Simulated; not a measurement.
The same group exchange along the group F, Cl, Br.

Calculated with an electronic-structure code (gas phase, PBE0-D4/def2-TZVP geometries, no zero-point term in ΔE). CCSD(T)/CBS is the MP2 limit (def2-TZVPP, def2-QZVPP) plus CCSD(T) − MP2 in def2-TZVPP, frozen cores. This one scheme is used for every species. For Br, Ge outer-core shells are correlated without core-valence functions, which leaves a few kJ/mol of doubt a bond. Scalar relativity is left out up to krypton. One conformer a species, not always the lowest.

Q: Order these by ΔE at CCSD(T)/CBS, lowest first. (Best estimate.)
A. `[BH2][GeH2][F]` + `C[SiH3]` → `[BH2][GeH2][CH2][SiH3]` + H–F
B. `[BH2][GeH2][Cl]` + `C[SiH3]` → `[BH2][GeH2][CH2][SiH3]` + HCl
C. `[BH2][GeH2][Br]` + `C[SiH3]` → `[BH2][GeH2][CH2][SiH3]` + HBr

A: A (+58.1 kJ/mol), B (+80.3 kJ/mol), C (+91.0 kJ/mol).

Largest T1 diagnostic: 0.012, for `[BH2][GeH2][F]`.

Wall-clock times of runs on species here: CCSD(T)/def2-TZVPP single point (8 runs), 0.25 s to 3.5 min each. They ran on 2 to 4 threads of various AMD EPYC and Arm Neoverse processors (where recorded). Some shared hosts; development build.
